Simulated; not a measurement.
`N[SiH2]C[SiH](N)F` + `N[SiH](N)Cl` → `N[Si@H](F)N[Si@@H](N)Cl` + `C[SiH2]N`  (ligand exchange at the Si–C bond)

Computed with an electronic-structure code on PBE0-D4/def2-TZVP structures; ΔE is electronic, products minus reactants. CCSD(T)/CBS adds triple-zeta CCSD(T) − MP2 to the extrapolated MP2 energy (def2 sets, frozen cores). DFT in def2-TZVPP. One conformer a species, not always the lowest.

Question: Is it downhill or uphill in electronic energy at CCSD(T)/CBS, and by how much? (Best estimate.)

Answer: The calculation gave: Downhill: ΔE = -54.2 kJ/mol.

Question: What do these levels give: PBE0-D4, B2PLYP, HF/def2-TZVPP, CCSD/def2-TZVPP, HF/def2-QZVPP, SCS-MP2/def2-QZVPP? (Best estimate.)

Answer: the program gave: PBE0-D4 -48.2, B2PLYP -56.6, HF/def2-TZVPP -70.7, CCSD/def2-TZVPP -56.9, HF/def2-QZVPP -72.1, SCS-MP2/def2-QZVPP -58.2 kJ/mol.

Largest T1 diagnostic among the species: 0.011.

In def2-TZVPP, CCSD(T) changes the Hartree–Fock value by +16.2 kJ/mol (the triples alone add +2.5 kJ/mol) and MP2 changes it by +16.2 kJ/mol. From PBE to PBE0 (25 % exact exchange), in def2-TZVPP and without D4, ΔE moves by −3.8 kJ/mol.

Wall times of runs on species here: PBE0-D4/def2-TZVP vibrational analysis (2 runs), 96 s to 2.4 min each. They ran on 2 threads (processor not recorded). Development build of the program.
